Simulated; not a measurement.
Values are calculated unless marked as measured or tabulated.
Valence configurations of Mc (all share [Rn]). Code: a radial shooting solver on a logarithmic mesh with Libxc functionals. Model: Dirac Kohn-Sham, PBE, spin-unpolarised, spherical densities, finite nucleus; open shells are shared between the two j in proportion to 2j + 1; Fermi nuclear charge, rms radius 6.1 fm (estimated from 0.836 A^(1/3) + 0.57 fm). Energies are relative to 5f14 6d10 7s2 7p3; eigenvalues in eV.

valence                E (eV)  e(5f5/2)  e(5f7/2)  e(6d3/2)  e(6d5/2)  e(7p1/2)
5f14 6d10 7s2 7p3       0.000   -114.37   -106.43   -24.244   -19.317    -8.523
5f14 6d10 7s1 7p4      13.327   -116.47   -108.53   -26.111   -21.113    -9.629
5f14 6d10 7p5          27.190   -118.47   -110.54   -27.869   -22.801   -10.652
5f14 6d9 7s2 7p4       17.328   -118.80   -110.85   -27.535   -22.404   -10.052
5f14 6d10 7s1.5 7p3.5   6.593   -115.43   -107.50   -25.193   -20.231    -9.088
5f14 6d9.5 7s2 7p3.5    8.394   -116.58   -108.65   -25.901   -20.872    -9.297
5f13 6d10 7s1 7p5      124.69   -128.17   -120.05   -30.842   -25.365   -11.252
5f13.5 6d10 7s1 7p4.5  67.685   -122.30   -114.27   -28.466   -23.228   -10.442
5f13.5 6d10 7s0.5 7p5  74.869   -123.30   -115.27   -29.341   -24.069   -10.950
5f13 6d9 7s1 7p6       146.44   -132.59   -124.46   -34.041   -28.362   -12.683

A standard periodic table (an extrapolation for this element) lists [Rn] 5f14 6d10 7s2 7p3 as the ground configuration; this level of theory agrees among the configurations tried. The energies are those of spherical spin-averaged densities, not of single terms.

Cost: 10 timed runs behind this needed 0.23 to 0.25 s of wall time each (median 0.24 s), on one thread (processor not recorded).
